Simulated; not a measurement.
Reactions of CH₈SiSn (`[CH3][SnH2][SiH3]`).

Program: an electronic-structure code. Geometries: PBE0-D4/def2-TZVP. ΔE: electronic, gas phase. CCSD(T)/CBS is the MP2 limit (def2-TZVPP, def2-QZVPP) plus CCSD(T) − MP2 in def2-TZVPP, frozen cores. This one scheme is used for every species. DFT in def2-TZVPP. B3LYP here is the variant with VWN-RPA as its local correlation; programs differ in this. def2 core potentials past Kr. For Sb, Sn, Te outer-core shells are correlated without core-valence functions, which leaves a few kJ/mol of doubt a bond. Each species was taken in one conformer, which may not be the lowest.

```json
{"reaction": "`[CH3][SnH2][SiH3]` + `NC(O)O[SiH3]` → `[CH3][SnH2][SiH2]N` + `OCO[SiH3]`", "CCSD(T)/CBS(def2) (eV)": "-0.54"}
{"reaction": "`[CH3][SnH2][SiH3]` + `CC[O][SbH][SiH3]` → `CC[O][SnH2][CH3]` + `[SiH3][SbH][SiH3]`", "CCSD(T)/CBS(def2) (eV)": "-0.49"}
{"reaction": "`[CH3][SnH2][SiH3]` + `N=CS` → `[SiH3]/N=C\\S` + `[CH3][SnH3]`", "CCSD(T)/CBS(def2) (eV)": "-0.07"}
{"reaction": "`[CH3][SnH2][SiH3]` + `FCOB[SiH3]` → `F[CH2][SnH2][SiH3]` + `COB[SiH3]`", "CCSD(T)/CBS(def2) (eV)": "?"}
{"reaction": "`[CH3][SnH2][SiH3]` + `C[SiH2]SCF` → `[CH3][SnH2][CH2]F` + `C[SiH2]S[SiH3]`", "CCSD(T)/CBS(def2) (eV)": "-0.45"}
{"reaction": "`[CH3][SnH2][SiH3]` + `B[SiH2]N[SiH3]` → `[SiH3][NH][SnH2][SiH3]` + `B[SiH2]C`", "CCSD(T)/CBS(def2) (eV)": "0.35"}
{"reaction": "`[CH3][SnH2][SiH3]` + `[NH2][AlH2]` → `[AlH2][NH][SiH3]` + `[CH3][SnH3]`", "CCSD(T)/CBS(def2) (eV)": "-0.22"}
{"reaction": "`[CH3][SnH2][SiH3]` + `C=N[SiH2][TeH]` → `C=[N][SnH2][CH3]` + `[SiH3][SiH2][TeH]`", "CCSD(T)/CBS(def2) (eV)": "?"}
{"reaction": "`[CH3][SnH2][SiH3]` + `N[SiH2]B(F)F` → `[CH3][SnH2][SiH2]N` + `FB(F)[SiH3]`", "CCSD(T)/CBS(def2) (eV)": "?"}
{"reaction": "`[CH3][SnH2][SiH3]` + `N#CO` → `N#CO[SiH3]` + `[CH3][SnH3]`", "CCSD(T)/CBS(def2) (eV)": "-0.63"}
```

(1) Fill in the missing values. (Best estimate.)

Largest T1 diagnostic: 0.015, for `[SiH3]/N=C\S`.

Results:

(1) The program gave: `[CH3][SnH2][SiH3]` + `FCOB[SiH3]` → `F[CH2][SnH2][SiH3]` + `COB[SiH3]`: +0.55 eV; `[CH3][SnH2][SiH3]` + `C=N[SiH2][TeH]` → `C=[N][SnH2][CH3]` + `[SiH3][SiH2][TeH]`: +0.74 eV; `[CH3][SnH2][SiH3]` + `N[SiH2]B(F)F` → `[CH3][SnH2][SiH2]N` + `FB(F)[SiH3]`: +0.05 eV.

Wall times of runs on species here (4 to 15 atoms): PBE0-D4/def2-TZVPP single point (28 runs), 0.95 to 16 s each on 2 to 4 threads, plus one NVIDIA H100 GPU for 2 of the runs; MP2/def2-QZVPP single point (25 runs), 4.7 to 30 s each on 2 to 4 threads, plus one NVIDIA H100 GPU for 2 of the runs; PBE0-D4/def2-TZVP relaxation (28 runs), 4.8 s to 4.9 min each on 2 to 4 threads, plus one NVIDIA H100 GPU for 2 of the runs; CCSD(T)/def2-TZVPP single point (28 runs), 6.6 s to 6.3 min each on 2 to 4 threads, plus one NVIDIA H100 GPU for 2 of the runs. They ran on various AMD EPYC, Arm Neoverse and Intel Xeon processors (where recorded). Some hosts and some GPUs were shared, and the program was a development build.
